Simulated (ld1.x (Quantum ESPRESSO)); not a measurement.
**PBE TM dataset for K (Z = 19), non-relativistic all-electron reference.**

* Element: K (Z = 19)
* Generator: ld1.x (Quantum ESPRESSO) 7.5
* Type: norm-conserving Troullier–Martins (Kleinman–Bylander form)
* Functional: PBE
* Relativity: non-relativistic
* Frozen core: [Ne] 3s2
* Valence charge: 7
* Reference configuration: 3p6 3d1 4s0 4p0
* Partial waves: 4s (bound, empty): rc 3.45 bohr; 3p (bound): rc 1.45 bohr; 3d (bound): rc 4.20 bohr; 4f channel at 0.15 Ry: rc 4.55 bohr
* Local potential: all-electron potential smoothed inside 1.15 bohr (lloc = -2)
* Core correction: a·sin(br)/r model core inside 1.10 bohr

All-electron outer shells of the reference configuration (PBE, non-relativistic, ld1.x):

```csv
shell,level (eV),outermost node (bohr),outermost maximum (bohr)
2p,-281.40,–,0.26
3s,-36.46,0.48,1.08
3p,-20.27,0.45,1.15
4s,-3.06,1.59,3.83
4p,-1.48,1.86,6.01
3d,-0.62,–,7.62
```

Q: Does the generator finish with these settings?

A: Yes, a potential is produced and its reference levels are reproduced.

Q: Estimate the cutoffs (Ry, on a coarse ladder) from which the occupation-weighted sum of valence levels, in a spherical-Bessel basis at the reference potential, stays within 10 and 1 mRy of its value at 400 Ry.

A: 35 Ry and 55 Ry.

Q: What does a ghost test show?

A: Ghost state, extra bound levels that the all-electron valence spectrum of the same l lacks: s at -59.7 eV. A true bound ghost makes a file unfit for plane-wave use.

Q: Which valence shell sets the plane-wave cutoff?

A: 3p: its level needs 45 Ry to come within 1 mRy, against 10 Ry for 3d.

Its largest configuration-test error is +6.5 meV (3p6 3d0 4s0 4p0). 1 of 6 tests not solved or not reliable. Not counted: 3p5 3d0 4s1 4p0 (solver errors, printed error -2.7 eV).

The calculation behind this took 1.5 s on one thread (processor not recorded).
